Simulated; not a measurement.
These are the eigenvalues of the occupied orbitals of an atom or ion with whole-number occupations (hartree). Method: Dirac Kohn-Sham, LDA (Slater exchange, Perdew-Wang correlation), spin-unpolarised, spherical densities, finite nucleus; Fermi nuclear charge, rms radius of each element as measured or else 0.836 A^(1/3) + 0.57 fm; computed with a radial shooting solver on a logarithmic mesh with Libxc functionals.

1s1/2: -6216.010
2s1/2: -1235.874
2p1/2: -1201.680
2p3/2: -893.6683
3s1/2: -327.0482
3p1/2: -310.5424
3p3/2: -236.8659
3d3/2: -210.8411
3d5/2: -197.5300
4s1/2: -91.17367
4p1/2: -83.23638
4p3/2: -62.63302
4d3/2: -50.16889
4d5/2: -46.68410
4f5/2: -30.26508
4f7/2: -29.26022
5s1/2: -22.87791
5p1/2: -19.42826
5p3/2: -13.73143
5d3/2: -8.69012
5d5/2: -7.86544
6s1/2: -4.25559
6p1/2: -3.11330
5f5/2: -2.08919
6p3/2: -2.08420
5f7/2: -1.93845
6d3/2: -0.85058
7s1/2: -0.84958
6d5/2: -0.77662

Which element is it, and in what charge state? The configuration may be excited. Open shells, if any, are shared by 2j + 1.

Answer. Z = 107, bohrium, charge +2: Bh2+ in [Rn] 5f14 6d4 7s1. The list shows which subshells hold electrons but not how many an open one holds; the 1s level, -6216 hartree, gives Z - s = 111.5 by -(Z - s)^2/2, which with screening and relativity narrows Z to a few neighbours, and the depths of the outer levels then fix element, charge and occupations together.

Time and hardware: the run behind this took 0.31 s (wall time) on one thread (processor not recorded).
